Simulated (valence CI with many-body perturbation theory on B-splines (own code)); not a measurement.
**Which ion has this spectrum?**

A relativistic CI+MBPT calculation for an atom or ion with 21 electrons gives these levels (cm⁻¹):

| J | Parity | E | g |
| --- | --- | --- | --- |
| 3/2 | even | 0 | 0.75 |
| 5/2 | even | 1264087 | 1.05 |
| 3/2 | even | 1324427 | 1.14 |
| 9/2 | even | 1354239 | 1.02 |
| 7/2 | even | 1364787 | 1.02 |
| 1/2 | even | 1378996 | 1.76 |
| 5/2 | even | 1629416 | 1.19 |
| 7/2 | even | 2610455 | 1.13 |
| 9/2 | even | 2657422 | 1.12 |
| 3/2 | even | 2715704 | 1.08 |
| 1/2 | even | 2745267 | 1.54 |
| 11/2 | even | 2746520 | 1.07 |
| 5/2 | even | 2751882 | 1.32 |
| 7/2 | even | 2845036 | 1.07 |

The energies are calculated, and their last digits are not significant.

**Question.** Which is it?
A. Rn65+
B. At64+
C. Th69+
D. Ra67+

**Answer.** D. Ra67+, ground level (3d3/2^3) J=3/2.

The run behind this took 13 s of wall time on one thread of Intel Xeon at 2.3 GHz. The host was shared with other jobs, which can slow a run.
